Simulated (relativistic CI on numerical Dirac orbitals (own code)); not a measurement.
Calculated levels, Md90+

These numbers are calculated, not measured: Dirac-Coulomb-Breit CI, separate exchange-only KLI orbitals for each configuration, QED by a radiative potential, unscaled Slater integrals (own radial code, finite nucleus).

Configuration list (outside the closed core [Ne]): 3s, 3p, 3d, 4s, 4p, 4d, 4f, 5s, 5p, 5d, 5f, 5g, 6s, 6p, 6d. Levels of other configurations are missing.

The lowest level is 3s 2S_1/2, with 100 % of that term; Hund's rules for 3s give 2S with J = 1/2, in agreement.

```csv
No.,Configuration,Term,J,E (eV),%,Next component (%),jj configuration (%)
1,3s,2S,1/2,0.0,100,,3s (100)
2,3p,2P°,1/2,268.1,100,,3p1/2 (100)
3,3p,2P°,3/2,2012.5,100,,3p3/2 (100)
4,3d,2D,3/2,2286.8,100,,3d3/2 (100)
5,3d,2D,5/2,2638.1,100,,3d5/2 (100)
6,4s,2S,1/2,7147.1,100,,4s (100)
7,4p,2P°,1/2,7255.8,100,,4p1/2 (100)
8,4p,2P°,3/2,7968.7,100,,4p3/2 (100)
9,4d,2D,3/2,8072.3,100,,4d3/2 (100)
10,4d,2D,5/2,8224.2,100,,4d5/2 (100)
11,4f,2F°,5/2,8273.6,100,,4f5/2 (100)
12,4f,2F°,7/2,8340.7,100,,4f7/2 (100)
13,5s,2S,1/2,10287.3,100,,5s (100)
14,5p,2P°,1/2,10341.1,100,,5p1/2 (100)
15,5p,2P°,3/2,10697.9,100,,5p3/2 (100)
16,5d,2D,3/2,10748.4,100,,5d3/2 (100)
17,5d,2D,5/2,10826.6,100,,5d5/2 (100)
18,5f,2F°,5/2,10851.4,100,,5f5/2 (100)
19,5f,2F°,7/2,10886.0,100,,5f7/2 (100)
20,5g,2G,7/2,10889.2,100,,5g7/2 (100)
21,5g,2G,9/2,10909.5,100,,5g9/2 (100)
22,6s,2S,1/2,11934.1,100,,6s (100)
23,6p,2P°,1/2,11964.4,100,,6p1/2 (100)
24,6p,2P°,3/2,12167.3,100,,6p3/2 (100)
25,6d,2D,3/2,12195.8,100,,6d3/2 (100)
26,6d,2D,5/2,12241.1,100,,6d5/2 (100)
```

Energies count from the lowest computed level; ° marks odd parity. Filled j subshells are mostly left out of the jj labels.

The mean weight of the leading LS term, summed over parents, in these 26 levels is 100 %, and that of the leading jj configuration (from the same eigenvectors) 100 %.

At this charge energies of transitions that change n are usually good to better than 1 %, and those within a shell (Δn = 0) to a few per cent.

The run behind this took 0.54 s of wall time on one thread (processor not recorded).
